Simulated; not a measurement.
Reactions of CH$_{9}$AlSi$_{2}$, SMILES `[CH3][Al]([SiH3])[SiH3]`.

Gas-phase electronic energies from the program, PBE0-D4/def2-TZVP geometries. CCSD(T)/CBS is the MP2 limit (def2-TZVPP, def2-QZVPP) plus CCSD(T) − MP2 in def2-TZVPP, frozen cores. This one scheme is used for every species. For Br outer-core shells are correlated without core-valence functions, which leaves a few kJ/mol of doubt a bond. Scalar relativity is left out up to krypton. Each species was taken in one conformer, which may not be the lowest.

**Question.** Order these by ΔE at CCSD(T)/CBS, lowest first. (Best estimate.)
A. `[CH3][Al]([SiH3])[SiH3]` + `O[SiH](O)Br` → `O[Si](O)([SiH3])Br` + `[CH3][AlH][SiH3]`
B. `[CH3][Al]([SiH3])[SiH3]` + H₂ → `[CH3][AlH][SiH3]` + SiH₄
C. `[CH3][Al]([SiH3])[SiH3]` + `OC(O)=S` → `OC(=S)O[SiH3]` + `[CH3][AlH][SiH3]`
D. `[CH3][Al]([SiH3])[SiH3]` + H₂O → `[CH3][Al]([OH])[SiH3]` + SiH₄
E. `[CH3][Al]([SiH3])[SiH3]` + `[NH2][AlH][OH]` → `[NH2][Al]([OH])[SiH3]` + `[CH3][AlH][SiH3]`
F. `[CH3][Al]([SiH3])[SiH3]` + `BO` → `O[BH][Al]([SiH3])[SiH3]` + CH₄
G. `[CH3][Al]([SiH3])[SiH3]` + HBr → `[CH3][Al]([SiH3])[Br]` + SiH₄

**Answer.** G (-172.2 kJ/mol), D (-137.0 kJ/mol), C (-86.0 kJ/mol), B (-10.4 kJ/mol), E (+1.7 kJ/mol), A (+13.8 kJ/mol), F (+27.2 kJ/mol).

Largest T1 diagnostic: 0.016, for `OC(O)=S`.

Wall-clock times of runs on species here: PBE0-D4/def2-TZVP vibrational analysis (14 runs), 0.15 s to 2.8 min each. They ran on 2 to 4 threads of various AMD EPYC, Arm Neoverse and Intel Xeon processors (where recorded), plus one NVIDIA H100 GPU for one of the runs. Some shared hosts and GPUs; development build.
